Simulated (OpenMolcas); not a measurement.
# Cm VI: effect of the IPEA shift

```yaml
Program: OpenMolcas
Basis: ANO-RCC-VTZP [9s8p6d4f2g1h]
Scalar_Hamiltonian: DKH2, point nucleus
Active_space: 5 electrons in 7 orbitals (5f)
State_averaging: 2S+1 = 6 odd, 21 roots; 2S+1 = 4 odd, 224 roots (128 in the spin-orbit step); 2S+1 = 2 odd, 249 roots kept (CI in the orbitals of an earlier block, 143 in the spin-orbit step)
Spin-orbit_coupling: RASSI with atomic mean-field integrals over the reference wave functions, term energies averaged over their components
```

Methods on the same reference wave functions:
A. CASSCF
B. MS-CASPT2, IPEA 0 Eh, imaginary shift 0.1 Eh (closed shells correlated: 6s 6p)
C. MS-CASPT2, IPEA 0.25 Eh, imaginary shift 0.1 Eh (closed shells correlated: 6s 6p)

Energies in cm⁻¹ above 5f⁵ ⁶H°_5/2.

```tsv
Level	A	B	C
5f⁵ ⁶H°_5/2 [60 %]	0.0	0.0	0.0
5f⁵ ⁶H°_7/2	4920	5500	5350
5f⁵ ⁶H°_9/2	9626	10540	10310
5f⁵ ⁶F°_3/2 [65 %]	11040	9550	9700
5f⁵ ⁶F°_1/2	11575	10180	10300
5f⁵ ⁶H°_11/2	13528	14400	14210
5f⁵ ⁶F°_7/2 [65 %]	15594	14470	14540
5f⁵ ⁶H°_13/2 [69 %]	16700	17330	17240
5f⁵ ⁶F°_9/2 [74 %]	19981	18810	18880
5f⁵ ⁶F°_11/2	24460	23210	23280
5f⁵ ⁴F°_3/2(1) [72 %]	24896	23010	23310
5f⁵ ⁴I°_9/2(1) [69 %]	27781	26200	26780
5f⁵ ⁴M°_17/2 [61 %]	30529	31740	31870
5f⁵ ²P°_1/2 [67 %]	32116	28290	29000
```

Between B and C the level of the table that moves most is 5f⁵ ²P°_1/2 [67 %], by 710 cm-1 (lowest in B, highest in C). Moves below CASPT2's spread within the term are not significant.

From A to B the spin-free energies of the other terms of 5f⁵ shown, above ⁶H°, scale by factors of 0.61 to 1.03.

The lowest spin-free term lies below A's lowest term by 0.401 hartree in B, 0.392 hartree in C.

Term energies are means over components that CASPT2 splits; among the terms shown or strongly mixed into the levels shown the widest spread is 340 cm-1 (5f⁵ ⁶H°, B). High states are left out of the spin-orbit mixing, so the order of close 5f levels may be wrong. Terms from blocks run as CI alone lack orbitals of their own. Without dynamic correlation excited terms often stand tens of per cent too high (terms of higher spin than the ground term too low), and those without a measured partner can miss by more than the paired ones (holds for A). Blocks of more than 70 roots (2S+1 = 4 odd, 2 odd) ran without multistate coupling (holds for B; C). The CASPT2 spread within a term exceeds the gap to the next term for 5f⁵ ⁴G°(1) and 5f⁵ ⁴I°(1), so the order of their levels is uncertain, and so are names and mixing where such terms share a J (holds for B; C). Only configurations of the active space appear. The table leaves out levels that lie high or whose names do not pair safely across all columns.

A share in square brackets marks a mixed level and gives the weight of the term that names it, the lowest over the columns. A number in round brackets counts repeated terms of one configuration in the order of the reference energies. ° marks odd parity.

Cost: 3 timed runs behind this needed 4 to 4.7 min of wall time each, on one thread (processor not recorded).
